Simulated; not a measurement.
Stepwise reaction of `CN([SiH2]O)[SiH2]O` with hydrogen chloride, as a gas-phase model of exchange steps in deposition or etching. ΔE in kJ/mol.

Gas-phase electronic energies from the program, PBE0-D4/def2-TZVP geometries. CBS: MP2 limit from def2 TZ/QZ plus the TZ coupled-cluster correction, frozen cores. This one scheme is used for every species. Functionals use def2-TZVPP. B3LYP here is the variant with VWN-RPA as its local correlation; programs differ in this. Each species was taken in one conformer, which may not be the lowest.

```csv
step,reaction,PBE-D4,B3LYP-D4,ωB97M-V,CCSD(T)/CBS
1,`CN([SiH2]O)[SiH2]O` + HCl → `CN([SiH2]O)[SiH2]Cl` + H₂O,-9.6,-3.1,-3.8,-6.1
```

(1) Give the row of step 2, `CN([SiH2]O)[SiH2]Cl` + HCl → `CN([SiH2]Cl)[SiH2]Cl` + H₂O. (Estimate.)

(2) By hand: ΔE of the 2 steps together at CCSD(T)/CBS.

Results:

(1) Computed: 
| step | reaction | PBE-D4 | B3LYP-D4 | ωB97M-V | CCSD(T)/CBS |
| --- | --- | --- | --- | --- | --- |
| 2 | `CN([SiH2]O)[SiH2]Cl` + HCl → `CN([SiH2]Cl)[SiH2]Cl` + H₂O | -12.2 | -5.5 | -6.5 | -10.2 |

(2) (-6.1) + (-10.2) = -16.3 kJ/mol, or -8.1 kJ/mol a step.

In ΔE the steps differ by no more than 4.1 kJ/mol. All are downhill at CCSD(T)/CBS. PBE-D4 differs from CCSD(T)/CBS by -3.5 to -2.0 kJ/mol a step. Isolated molecules leave out the surface, adducts and barriers. Largest T1 diagnostic: 0.011.

Wall times of runs on species here (2 to 15 atoms): B97M-V/def2-TZVPP single point (2 runs), 0.55 to 0.7 s each on 2 threads; PBE0-D4/def2-TZVP relaxation (5 runs), 0.65 to 87 s each on 2 threads, plus one NVIDIA H100 GPU for 3 of the runs. The processor was AMD EPYC 7R13 (where recorded). Some hosts and some GPUs were shared with other jobs. The program was a development build.
